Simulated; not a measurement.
The same group exchange along the group O, S, Se.

Isolated molecules relaxed with PBE0-D4/def2-TZVP; ΔE leaves out vibrations. CCSD(T)/CBS adds triple-zeta CCSD(T) − MP2 to the extrapolated MP2 energy (def2 sets, frozen cores). This one scheme is used for every species. Functionals use def2-TZVPP. B3LYP here is the variant with VWN-RPA as its local correlation; programs differ in this. Elements past krypton have def2 core potentials. For Se, Sn outer-core shells are correlated without core-valence functions, which leaves a few kJ/mol of doubt a bond. Scalar relativity is left out up to krypton. One conformer a species, not always the lowest.

```json
{"reaction": "`[OH][SnH2][Cl]` + `BC` → `B[CH2][SnH2][Cl]` + H₂O", "CCSD(T)/CBS(def2) (kJ/mol)": "2"}
{"reaction": "`[SH][SnH2][Cl]` + `BC` → `B[CH2][SnH2][Cl]` + H₂S", "CCSD(T)/CBS(def2) (kJ/mol)": "?"}
{"reaction": "`[Cl][SnH2][SeH]` + `BC` → `B[CH2][SnH2][Cl]` + H₂Se", "CCSD(T)/CBS(def2) (kJ/mol)": "63"}
```

(1) Fill in the missing values. (An estimate is asked.)

Largest T1 diagnostic: 0.013, for `[OH][SnH2][Cl]`.

Answers

(1) The calculation gave: `[SH][SnH2][Cl]` + `BC` → `B[CH2][SnH2][Cl]` + H₂S: +43.8 kJ/mol.

Wall-clock times of runs on species here (3 to 10 atoms): PBE0-D4/def2-TZVPP single point (8 runs), 0.2 to 3.1 s each on 2 to 4 threads; PBE0-D4/def2-TZVP vibrational analysis (7 runs), 0.8 s to 1.7 min each on 2 threads. They ran on AMD EPYC 7R13 or Arm Neoverse V1 (where recorded). Some hosts were shared, and the program was a development build.
